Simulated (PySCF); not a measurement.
Someone meant to run CASSCF(6,4)/6-31G* (PySCF) on CH$_{3}$FMg, singlet, geometry from GFN2-xTB (such geometries of metal compounds can be far from the true shape).

The PySCF input:
```python
from pyscf import gto, scf, mcscf
import numpy

mol = gto.Mole()
mol.atom = '''
    Mg    0.465873    0.322742   -0.190490
    F    -0.947601    0.926816   -0.963226
    C     0.343908   -1.265897    1.143155
    H     0.248589   -2.183606    0.572098
    H    -0.566449   -1.100739    1.710473
    H     1.192337   -1.334516    1.813409
'''
mol.basis = '6-31g*'
mol.charge = 0
mol.spin = 0
mol.verbose = 4
mol.build()

mf = scf.RHF(mol)
mf.kernel()
mc = mcscf.CASSCF(mf, 4, 6)
mc.fix_spin_(ss=0.0)
mc.max_cycle_macro = 1
mc.kernel()
occ = numpy.linalg.eigvalsh(mc.fcisolver.make_rdm1(mc.ci, mc.ncas, mc.nelecas))[::-1]
ss = mc.fcisolver.spin_square(mc.ci, mc.ncas, mc.nelecas)[0]
print('natural occupations', occ.round(4), ' <S^2>', round(ss, 4))
```

It wrote (shortened):

```
******** <class 'pyscf.mcscf.mc1step.CASSCF'> ********
CAS (3e+3e, 4o), ncore = 12, nvir = 36
max_cycle_macro = 1
max_cycle_micro = 4
conv_tol = 1e-07
conv_tol_grad = None
orbital rotation max_stepsize = 0.02
orbital rotation threshold for CI restart = 0.01
augmented hessian ah_max_cycle = 30
augmented hessian ah_conv_tol = 1e-12
augmented hessian ah_linear dependence = 1e-14
augmented hessian ah_level shift = 1e-08
augmented hessian ah_start_tol = 2.5
augmented hessian ah_start_cycle = 3
augmented hessian ah_grad_trust_region = 3
kf_trust_region = 3
kf_interval = 4
ci_response_space = 4
ci_grad_trust_region = 3
with_dep4 0
natorb = False
canonicalization = True
sorting_mo_energy = False
ao2mo_level = 2
internal_rotation = False
******** <class 'pyscf.fci.addons.SpinPenaltyFCISolver'> ********
max. cycles = 50
conv_tol = 1e-08
davidson only = True
linear dependence = 1e-12
level shift = 0.001
max iter space = 12
nroots = 1
pspace_size = 400
spin = None
CASCI E = -338.677937500348  S^2 = 0.0000000
Set conv_tol_grad to 0.000316228
macro iter   1 ( 21 JK    4 micro), CASSCF E = -338.688325492773  dE = -1.03879924e-02  S^2 = 0.0000000
               |grad[o]|= 0.01  |grad[c]|=0.0161  |ddm|=0.0713  |maxRot[o]|=0.307
1-step CASSCF not converged,   1 macro ( 21 JK   4 micro) steps
CASSCF canonicalization
Density matrix diagonal elements [1.99997802 1.99988688 1.96156149 0.03857361]
CASSCF energy = -338.688325492773
CASCI E = -338.688325492773  E(CI) = -8.00245499145706  S^2 = 0.0000000
natural occupations [2.     2.     1.9635 0.0366]  <S^2> 0.0
```

Task: Why isn't this the intended calculation, and what should change?

Result: max_cycle_macro is too small. The run doesn't converge: `1-step CASSCF not converged,   1 macro ( 21 JK   4 micro) steps`. Mend: leave the default.
```diff
 mc.fix_spin_(ss=0.0)
-mc.max_cycle_macro = 1
 mc.kernel()
```
The mended run converges to -338.69406 Eh.
